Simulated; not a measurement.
InCl2(CCH) (C2HCl2In). The state is a singlet with charge 0. Geometry r2SCAN-D4/def2-SVP; atoms count from 1.

```xyz
6

In   -0.133   -1.164    0.256
Cl   -1.298   -2.629   -1.133
Cl    0.752   -2.153    2.173
C     0.096    0.844   -0.178
C     0.232    2.029   -0.444
H     0.352    3.074   -0.674
```

In the def2 sets In takes a core potential; there is no spin–orbit coupling.

(1) Estimate the Mulliken populations from the PBE0/def2-TZVP orbitals of the program.

(2) And the Mayer bond orders between heavy atoms (over 0.3)?

Answers

(1) 
| atom | charge (e) |
| --- | --- |
| In1 | 0.88 |
| Cl2 | -0.36 |
| Cl3 | -0.36 |
| C4 | -0.30 |
| C5 | -0.07 |
| H6 | 0.19 |
Mulliken values depend strongly on the basis.

(2) In1–Cl2 1.00 (2.33 Å); In1–Cl3 1.00 (2.33 Å); In1–C4 1.06 (2.07 Å); C4–C5 2.56 (1.22 Å).
